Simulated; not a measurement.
The numbers below are computed, except where a source is named.
All-electron atom: the thallium ion Tl4+ in [Xe] 4f14 5d8.5 5f0.5 (fractional occupations, a model configuration). Code: a radial shooting solver on a logarithmic mesh with Libxc functionals. Model: non-relativistic Kohn-Sham, exchange-only LDA, spin-polarised, spherical densities, point nucleus; open shells are filled with parallel spins first (spin-orbit coupling, left out, can overturn this in heavy ions); relativity is left out, which matters for an element this heavy.

Local quantities along the radius. ELF = 1/(1 + alpha^2) is the electron localisation function; alpha = (tau - tau_W)/tau_unif compares the Pauli kinetic energy density with that of the uniform gas (summed over spins); s = |grad rho|/(2 (3 pi^2)^(1/3) rho^(4/3)) is the reduced gradient.

r (bohr),ELF,alpha,s
0.001551,0.999,0.02734,0.3923
0.002103,0.999,0.03084,0.4039
0.002872,0.999,0.03650,0.4205
0.003893,0.998,0.04566,0.4432
0.005276,0.996,0.06187,0.4750
0.007208,0.991,0.09439,0.5209
0.009768,0.974,0.1636,0.5815
0.01324,0.902,0.3302,0.6520
0.01794,0.651,0.7318,0.6870
0.02451,0.357,1.342,0.5582
0.03322,0.397,1.232,0.3203
0.04502,0.649,0.7362,0.2818
0.06151,0.692,0.6669,0.3960
0.08336,0.446,1.115,0.4268
0.113,0.435,1.139,0.2437
0.1543,0.685,0.6785,0.3039
0.2092,0.486,1.028,0.4719
0.2835,0.351,1.360,0.2060
0.3873,0.709,0.6402,0.2651
0.5249,0.584,0.8444,0.5522
0.7113,0.273,1.631,0.4958
0.9718,0.654,0.7272,0.3782
1.317,0.671,0.6996,0.6965
1.785,0.309,1.496,1.291
2.438,0.033,5.428,2.340
3.305,0.006,12.64,2.635
4.479,0.003,18.87,4.049
6.119,0.000,57.32,11.18
8.293,0.000,431.9,45.97

On this mesh the ELF has minima near r = 0.029, 0.097, 0.24, 0.71 bohr, which separate the shells, and maxima near 0.053 (0.71), 0.15 (0.68), 0.45 (0.71), 1.1 (0.72).

The run behind this took 0.34 s on one thread (processor not recorded).
